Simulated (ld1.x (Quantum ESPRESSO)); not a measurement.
**Building the ultrasoft potential for germanium (PBEsol, scalar-relativistic).**

ld1.x (Quantum ESPRESSO) 7.5 was run on this input:

```
&input
   title='Ge', zed=32., rel=1, dft='PBESOL', iswitch=3,
   config='[Ar] 3d10 4s2 4p2',
   nld=2, rlderiv=2.50, eminld=-3.0, emaxld=5.0, deld=0.02
 /
 &inputp
   pseudotype=3, tm=.true., lloc=-1, rcloc=1.60,
   nlcc=.true., rcore=1.75,
   which_augfun='PSQ', rmatch_augfun_nc=.true.,
   file_pseudopw='Ge.UPF', file_wfcaegen='ae.wfc', file_wfcncgen='nc.wfc', file_beta='beta', file_chi='chi', file_wfcusgen='us.wfc'
 /
4
4S  1  0   2.00   0.00  1.80  1.90  0.0
4S  1  0   0.00   0.05  1.80  1.90  0.0
4P  2  1   2.00   0.00  1.85  2.30  0.0
4P  2  1   0.00   3.55  1.85  2.30  0.0
 &test
   configts(1)='4s2 4p2'
 /
```

Command:

```bash
ld1.x < Ge.in > Ge.out
```

Resulting log (shortened: banner, matrices, multipoles, cross overlaps and the repeated all-electron block are left out):

```
Program LD1 v.7.5
     --------------------------- All-electron run ----------------------------

     Ge
     scalar relativistic calculation

     atomic number is 32.00
     dft =PBESOL   lsd =0 sic =0 latt =0  beta=0.20 tr2=1.0E-14
     Exchange-correlation= PBESOL
                           (   1   4  10   8   0   0   0)
     mesh =1207 r(mesh) = 100.41023 a.u. xmin = -7.00 dx = 0.01250
     1 Ry =  13.60569312 eV, c = 137.03599908

     n l     nl                  e(Ry)          e(Ha)          e(eV)
     1 0     1S 1( 2.00)      -804.9585      -402.4792    -10952.0180
     2 0     2S 1( 2.00)      -100.7399       -50.3699     -1370.6359
     2 1     2P 1( 6.00)       -88.0571       -44.0285     -1198.0777
     3 0     3S 1( 2.00)       -12.3563        -6.1782      -168.1161
     3 1     3P 1( 6.00)        -8.4836        -4.2418      -115.4256
     3 2     3D 1(10.00)        -2.1544        -1.0772       -29.3123
     4 0     4S 1( 2.00)        -0.8631        -0.4316       -11.7433
     4 1     4P 1( 2.00)        -0.2864        -0.1432        -3.8968

     final scf error:  9.8E-15 reached in  36 iterations

     Etot =   -4194.589934 Ry,   -2097.294967 Ha,  -57070.303424 eV

     Ekin =    4270.140783 Ry,    2135.070392 Ha,   58098.225088 eV
     Encl =  -10112.824798 Ry,   -5056.412399 Ha, -137591.990814 eV
     Eh   =    1803.960466 Ry,     901.980233 Ha,   24544.132508 eV
     Exc  =    -155.866385 Ry,     -77.933193 Ha,   -2120.670205 eV

     normalization and overlap integrals

     s(1S/1S) =  1.000000  <r> =   0.0470  <r2> =    0.0030  r(max) =   0.0309
     s(2S/2S) =  1.000000  <r> =   0.2102  <r2> =    0.0521  r(max) =   0.1754
     s(2P/2P) =  1.000000  <r> =   0.1838  <r2> =    0.0414  r(max) =   0.1418
     s(3S/3S) =  1.000000  <r> =   0.6247  <r2> =    0.4503  r(max) =   0.5402
     s(3P/3P) =  1.000000  <r> =   0.6474  <r2> =    0.4936  r(max) =   0.5402
     s(3D/3D) =  1.000000  <r> =   0.7368  <r2> =    0.6976  r(max) =   0.5012
     s(4S/4S) =  1.000000  <r> =   2.1153  <r2> =    5.1783  r(max) =   1.7494
     s(4P/4P) =  1.000000  <r> =   2.8834  <r2> =    9.9356  r(max) =   2.2184

     ------------------------ End of All-electron run ------------------------

     --------------------- Generating US pseudopotential ---------------------

      Generating local potential from pseudized AE potential:
      Matching radius rcloc =   1.6000

      Local pseudo, rcloc= 1.583 Estimated cut-off energy=     9.75 Ry

      Computing core charge for nlcc:

       r > 1.77 : true rho core
       r < 1.77 : rho core = a sin(br)/r    a=   1.00  b=   1.54

      Integrated core pseudo-charge :   1.46
      Wfc-us  4S rcutus= 1.886  Estimated cut-off energy=    12.82 Ry
      Wfc-us  4S rcutus= 1.886  Estimated cut-off energy=    14.54 Ry
      Wfc-us  4P rcutus= 2.303  Estimated cut-off energy=    14.19 Ry
      Wfc-us  4P rcutus= 2.303  Estimated cut-off energy=    28.23 Ry

     Q pseudized with Bessel functions
     Expected ecutrho=      93.6212 due to l1=  1   l2=  1

     ------------------- End of pseudopotential generation -------------------

     Computing logarithmic derivative in   2.49811
     Message from routine run_pseudo:
     Warning: convergence not achieved
     Computing logarithmic derivative in   2.49811
     Computing the partial wave expansion
     R is outside the sphere for l=    0 j= 0.00
     R is outside the sphere for l=    0 j= 0.00
     R is outside the sphere for l=    1 j= 0.00
     R is outside the sphere for l=    1 j= 0.00

     ---------------------- Testing the pseudopotential ----------------------

     Ge
     scalar relativistic calculation

     atomic number is 32.00   valence charge is  4.00
     dft =PBESOL   lsd =0 sic =0 latt =0  beta=0.20 tr2=1.0E-14
     mesh =1207 r(mesh) = 100.41023 xmin = -7.00 dx = 0.01250

     n l     nl             e AE (Ry)        e PS (Ry)    De AE-PS (Ry)
     1 0     4S   1( 2.00)       -0.86312       -0.86312        0.00000
     2 1     4P   1( 2.00)       -0.28641       -0.28641        0.00000

     eps = 6.5E-13  iter =201

     Etot =   -4194.589934 Ry,   -2097.294967 Ha,  -57070.303424 eV
     Etotps =    -8.635382 Ry,      -4.317691 Ha,    -117.490357 eV

     Ekin =       2.775894 Ry,       1.387947 Ha,      37.767963 eV
     Encl =     -15.740663 Ry,      -7.870331 Ha,    -214.162629 eV
     Ehrt =       5.836909 Ry,       2.918454 Ha,      79.415187 eV
     Ecxc =      -3.256971 Ry,      -1.628486 Ha,     -44.313349 eV
     (Ecc =      -0.936830 Ry,      -0.468415 Ha,     -12.746215 eV)
     Epseu=       1.749449 Ry,       0.874725 Ha,      23.802470 eV

     ---------------------- End of pseudopotential test ----------------------
```

Generation and configuration tests took about 2 s on one core of a shared server CPU.
